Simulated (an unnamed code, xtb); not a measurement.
One start relaxed at several levels (xtb for GFN2-xTB, else the unnamed code in def2-TZVP; the unnamed code runs restricted): C2H10Si2 (intended: SMILES C[SiH2]C[SiH3]), bond C1-H6 stretched by 0.9 A.

```xyz
14

C      0.7475    -1.1458     1.3995
Si    -0.6229    -1.0892     0.1315
C     -0.2176     0.1468    -1.2112
Si    -0.2226     1.8809    -0.5157
H      0.8252    -0.1640     1.9094
H      2.4868    -1.5679     0.4863
H      0.5228    -1.9320     2.1490
H     -1.8876    -0.7194     0.7841
H     -0.7637    -2.4210    -0.4749
H     -0.9807     0.0756    -2.0130
H      0.7823    -0.0805    -1.6345
H      0.8291     2.0117     0.5033
H     -1.5334     2.1659     0.0870
H      0.0347     2.8389    -1.6007
```
Charge 0, spin multiplicity 1.

Bonds are judged by distance (1.2 times the sum of covalent radii, 1.32 for bridging hydrogen, 1.5 where pieces are held stiffly; atoms across a flat four-ring of two O, N, S or halogen bridges, and doubly bridged s-block atoms, are not joined).

```json
[
 {"level": "GFN2-xTB", "first stationary point": "minimum", "lowering from it (kcal/mol)": "0.0", "final structure": "same bonds", "point group": "C1", "C–Si bonds (Å)": "1.896 to 1.903", "C–H bonds (Å)": "1.086 to 1.091", "Si–H bonds (Å)": "1.465 to 1.472", "lowest mode (cm⁻¹)": "50", "rough cost (core-s, shared machine)": "-"},
 {"level": "PBE", "first stationary point": "minimum", "lowering from it (kcal/mol)": "0.0", "final structure": "same bonds", "point group": "C1", "C–Si bonds (Å)": "1.882 to 1.889", "C–H bonds (Å)": "1.099 to 1.103", "Si–H bonds (Å)": "1.497 to 1.500", "lowest mode (cm⁻¹)": "42", "rough cost (core-s, shared machine)": "200"},
 {"level": "PBE0", "first stationary point": "minimum", "lowering from it (kcal/mol)": "0.0", "final structure": "same bonds", "point group": "C1", "C–Si bonds (Å)": "?", "C–H bonds (Å)": "?", "Si–H bonds (Å)": "?", "lowest mode (cm⁻¹)": "40", "rough cost (core-s, shared machine)": "400"}
]
```

Question: Estimate the withheld PBE0 entries.

Answer: 
- PBE0, C–Si bonds (Å): 1.871 to 1.877
- PBE0, C–H bonds (Å): 1.092 to 1.096
- PBE0, Si–H bonds (Å): 1.488 to 1.491

GFN2-xTB: Another start of this set ends 2.41 kcal/mol lower at this level ([SiH3]CC[SiH3]; C2).
